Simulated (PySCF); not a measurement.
**Spinor energies of Cn (copernicium, neutral)**

Start: [Rn] 5f14 6d10 7s2. Calculated with PySCF 2.14 in dyall-v2z with one added diffuse shell each of s, p, d, f type (27s24p17d13f, 275 functions): generalised Hartree-Fock with the X2C-1e Hamiltonian and a Gaussian nucleus; spin-orbit coupling (SO) screened by Boettger's factors.

```json
{"spinor shell": "1s1/2", "electrons": "2", "ε, screened SO (eV)": "-191976.2", "weight of nominal j (screened SO)": "1.000", "rms radius, screened SO (bohr)": "0.0108"}
{"spinor shell": "2s1/2", "electrons": "2", "ε, screened SO (eV)": "-39232.3", "weight of nominal j (screened SO)": "1.000", "rms radius, screened SO (bohr)": "0.0444"}
{"spinor shell": "2p1/2", "electrons": "2", "ε, screened SO (eV)": "-38149.6", "weight of nominal j (screened SO)": "1.000", "rms radius, screened SO (bohr)": "0.0362"}
{"spinor shell": "2p3/2", "electrons": "4", "ε, screened SO (eV)": "-27356.2", "weight of nominal j (screened SO)": "1.000", "rms radius, screened SO (bohr)": "0.0488"}
{"spinor shell": "3s1/2", "electrons": "2", "ε, screened SO (eV)": "-10615.3", "weight of nominal j (screened SO)": "1.000", "rms radius, screened SO (bohr)": "0.115"}
{"spinor shell": "3p1/2", "electrons": "2", "ε, screened SO (eV)": "-10100.2", "weight of nominal j (screened SO)": "1.000", "rms radius, screened SO (bohr)": "0.108"}
{"spinor shell": "3p3/2", "electrons": "4", "ε, screened SO (eV)": "-7471.2", "weight of nominal j (screened SO)": "1.000", "rms radius, screened SO (bohr)": "0.132"}
{"spinor shell": "3d3/2", "electrons": "4", "ε, screened SO (eV)": "-6692.6", "weight of nominal j (screened SO)": "1.000", "rms radius, screened SO (bohr)": "0.114"}
{"spinor shell": "3d5/2", "electrons": "6", "ε, screened SO (eV)": "-6237.3", "weight of nominal j (screened SO)": "1.000", "rms radius, screened SO (bohr)": "0.119"}
{"spinor shell": "4s1/2", "electrons": "2", "ε, screened SO (eV)": "-3081.9", "weight of nominal j (screened SO)": "1.000", "rms radius, screened SO (bohr)": "0.244"}
{"spinor shell": "4p1/2", "electrons": "2", "ε, screened SO (eV)": "-2831.1", "weight of nominal j (screened SO)": "1.000", "rms radius, screened SO (bohr)": "0.241"}
{"spinor shell": "4p3/2", "electrons": "4", "ε, screened SO (eV)": "-2075.1", "weight of nominal j (screened SO)": "1.000", "rms radius, screened SO (bohr)": "0.285"}
{"spinor shell": "4d3/2", "electrons": "4", "ε, screened SO (eV)": "-1690.7", "weight of nominal j (screened SO)": "1.000", "rms radius, screened SO (bohr)": "0.278"}
{"spinor shell": "4d5/2", "electrons": "6", "ε, screened SO (eV)": "-1565.1", "weight of nominal j (screened SO)": "1.000", "rms radius, screened SO (bohr)": "0.290"}
{"spinor shell": "4f5/2", "electrons": "6", "ε, screened SO (eV)": "-1057.4", "weight of nominal j (screened SO)": "1.000", "rms radius, screened SO (bohr)": "0.268"}
{"spinor shell": "4f7/2", "electrons": "8", "ε, screened SO (eV)": "-1021.0", "weight of nominal j (screened SO)": "1.000", "rms radius, screened SO (bohr)": "0.273"}
{"spinor shell": "5s1/2", "electrons": "2", "ε, screened SO (eV)": "-816.54", "weight of nominal j (screened SO)": "1.000", "rms radius, screened SO (bohr)": "0.483"}
{"spinor shell": "5p1/2", "electrons": "2", "ε, screened SO (eV)": "-703.16", "weight of nominal j (screened SO)": "1.000", "rms radius, screened SO (bohr)": "0.493"}
{"spinor shell": "5p3/2", "electrons": "4", "ε, screened SO (eV)": "-488.93", "weight of nominal j (screened SO)": "1.000", "rms radius, screened SO (bohr)": "0.580"}
{"spinor shell": "5d3/2", "electrons": "4", "ε, screened SO (eV)": "-323.03", "weight of nominal j (screened SO)": "1.000", "rms radius, screened SO (bohr)": "0.617"}
{"spinor shell": "6s1/2", "electrons": "2", "ε, screened SO (eV)": "-154.29", "weight of nominal j (screened SO)": "1.000", "rms radius, screened SO (bohr)": "0.996"}
{"spinor shell": "6p1/2", "electrons": "2", "ε, screened SO (eV)": "-111.97", "weight of nominal j (screened SO)": "1.000", "rms radius, screened SO (bohr)": "1.07"}
{"spinor shell": "5f5/2", "electrons": "6", "ε, screened SO (eV)": "-91.072", "weight of nominal j (screened SO)": "1.000", "rms radius, screened SO (bohr)": "0.757"}
{"spinor shell": "5f7/2", "electrons": "8", "ε, screened SO (eV)": "-84.221", "weight of nominal j (screened SO)": "1.000", "rms radius, screened SO (bohr)": "0.775"}
{"spinor shell": "6p3/2", "electrons": "4", "ε, screened SO (eV)": "-65.604", "weight of nominal j (screened SO)": "1.000", "rms radius, screened SO (bohr)": "1.32"}
{"spinor shell": "6d3/2", "electrons": "4", "ε, screened SO (eV)": "-15.436", "weight of nominal j (screened SO)": "1.000", "rms radius, screened SO (bohr)": "1.77"}
{"spinor shell": "7s1/2", "electrons": "2", "ε, screened SO (eV)": "-12.254", "weight of nominal j (screened SO)": "1.000", "rms radius, screened SO (bohr)": "2.68"}
{"spinor shell": "6d5/2", "electrons": "6", "ε, screened SO (eV)": "-12.023", "weight of nominal j (screened SO)": "1.000", "rms radius, screened SO (bohr)": "1.95"}
```

Question: Where does 5d5/2 lie, and what is the 5d spin-orbit splitting (screened SO)?

Answer: At -291.11 eV, 31.920 eV above 5d3/2.

```json
{"quantity": "E (hartree)", "screened SO": "-47285.26471"}
{"quantity": "M_J", "screened SO": "0"}
{"quantity": "⟨J²⟩", "screened SO": "0.000"}
{"quantity": "⟨L²⟩", "screened SO": "1.141"}
{"quantity": "⟨S²⟩", "screened SO": "1.141"}
```

Breit and QED terms are absent; they matter most for the inner s and p1/2 levels.

Densities and radii are taken from the X2C orbitals without a picture-change correction, which distorts them close to the nucleus.

Run time: a run of the PySCF calculation behind this needed 29 s (wall time) on 8 threads of AMD EPYC 9R45. The host was shared with other jobs. Work shared with other runs, such as the integrals, isn't counted.
